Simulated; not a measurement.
Rb2+, configuration [Ar] 3d8 4s2 4p5 5p2 (not the ground configuration).

Calculated with a radial shooting solver on a logarithmic mesh with Libxc functionals: scalar-relativistic Kohn-Sham, HCTH/407, spin-polarised, spherical densities, finite nucleus; open shells are filled with parallel spins first (spin-orbit coupling, left out, can overturn this in heavy ions); Fermi nuclear charge, rms radius 4.2036 fm.

Energy parts (eV):
total: -80872.831
kinetic: 82828.846
electron-nucleus: -192863.832
Hartree: 31878.869
exchange-correlation: -2716.715

Orbitals (lengths in bohr, moments of r in powers of bohr; r(max) is where P^2 peaks):
| orbital | occ. | eigenvalue (eV) | <1/r> | r(max) | <r> |
|---|---|---|---|---|---|
| 1s up | 1 | -15103.93 | 37.85 | 0.02631 | 0.04032 |
| 1s down | 1 | -15103.68 | 37.85 | 0.02631 | 0.04032 |
| 2s up | 1 | -2092.202 | 8.431 | 0.1496 | 0.1779 |
| 2s down | 1 | -2089.083 | 8.439 | 0.1496 | 0.1777 |
| 2p up | 3 | -1865.179 | 8.239 | 0.1196 | 0.1551 |
| 2p down | 3 | -1862.743 | 8.246 | 0.1196 | 0.1549 |
| 3s up | 1 | -368.5100 | 2.871 | 0.4465 | 0.5007 |
| 3s down | 1 | -364.2519 | 2.862 | 0.4470 | 0.5016 |
| 3p up | 3 | -295.2562 | 2.729 | 0.4404 | 0.5047 |
| 3p down | 3 | -290.9228 | 2.719 | 0.4411 | 0.5060 |
| 3d up | 5 | -175.1609 | 2.502 | 0.3817 | 0.4946 |
| 3d down | 3 | -170.3573 | 2.491 | 0.3832 | 0.4973 |
| 4s up | 1 | -71.2923 | 1.052 | 1.164 | 1.286 |
| 4s down | 1 | -69.0990 | 1.040 | 1.171 | 1.299 |
| 4p up | 3 | -51.8516 | 0.9425 | 1.259 | 1.417 |
| 4p down | 2 | -49.9576 | 0.9260 | 1.272 | 1.441 |
| 5p up | 2 | -15.1589 | 0.3542 | 3.344 | 3.589 |

The highest occupied level is 5p up at -15.159 eV. Spin moment in Bohr magnetons: 5. Summed over all electrons, <r^2> = 48.92 bohr^2, which gives a Langevin (diamagnetic) susceptibility term of -38.7 x 10^-6 cm^3/mol. The spin density at the nucleus is -0.588 e/bohr^3 (1s -0.712, 2s -5.064, 3s 3.281, 4s 1.907). The electron density at the nucleus is 5.573e+04 e/bohr^3 (large components only).

Empty levels of this run are not shown, since the potential may be unsettled where no density lies.

The calculation behind this needed 0.47 s of wall time on one thread (processor not recorded).
